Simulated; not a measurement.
Kinetic energies: the exact non-interacting value of the Kohn-Sham orbitals and orbital-free approximations, as 100 (|E| - |E exact|)/|E exact|, negative where the magnitude is too small. Species: As4+ [Ar] 3d10 4s1; B3+ [He]; Am94+ 1s1. All-electron calculation, non-relativistic Kohn-Sham, PBE, spin-polarised, spherical densities, point nucleus. Program: a radial shooting solver on a logarithmic mesh with Libxc functionals. Every spin shell is full or empty, so the densities are truly spherical. Functionals are evaluated on that one density, not self-consistently.

functional          As4+      B3+    Am94+
exact (hartree)  2230.34  21.9369  4511.88
Thomas-Fermi       -6.10    -9.15    -8.22
von Weizsacker    -52.11    0.00    0.00
TF + vW           +41.78   +90.85   +91.78
TF + vW/9          -0.78    +1.96    +2.89
APBEK              +0.06    +1.40    +2.21
Perdew 92          -0.77    +1.98    +2.92
Pearson            -1.18    -3.01    -2.21
PG1               +17.91   +54.06   +55.51
DePristo-Kress     -0.13    +2.00    +3.10

Time and hardware: 3 timed runs behind this took 0.05 to 0.19 s of wall time each, on one thread (processor not recorded).
